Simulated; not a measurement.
The gradient vanishes at this geometry of CH2(SiH3)2 (point group Cs).

```xyz
11

C     -0.5838     0.0000    -0.5412
Si    -0.9083     0.0000     1.3148
H     -2.3759     0.0000     1.6140
H     -0.2975    -1.2133     1.9428
H     -0.2975     1.2133     1.9428
Si     1.2578     0.0000    -0.9840
H      2.1070     0.0000     0.2503
H      1.6134    -1.2143    -1.7826
H      1.6134     1.2143    -1.7826
H     -1.0644     0.8843    -0.9873
H     -1.0644    -0.8843    -0.9873
```
Charge 0, spin multiplicity 1.

Is this stationary point a minimum or a saddle point for PBE/def2-TZVP, restricted? Give the evidence from the Hessian.

First-order saddle, 111i cm⁻¹. Vibrational wavenumbers (cm⁻¹): 111i, 149, 157, 453, 539, 565, 572, 738, 752, 774, 884, 910 (the lowest ones). The lowest imaginary mode moves mainly H8, H9, H7. Stepping along it and relaxing lowers the energy by 1.02 kcal/mol: the bonds are kept, in a shape that is tetrahedral (that point against this one: another conformation, H–Si–C–Si torsions 60/180° against 0/60/120/180°), and the point group is then C2v (minimum).
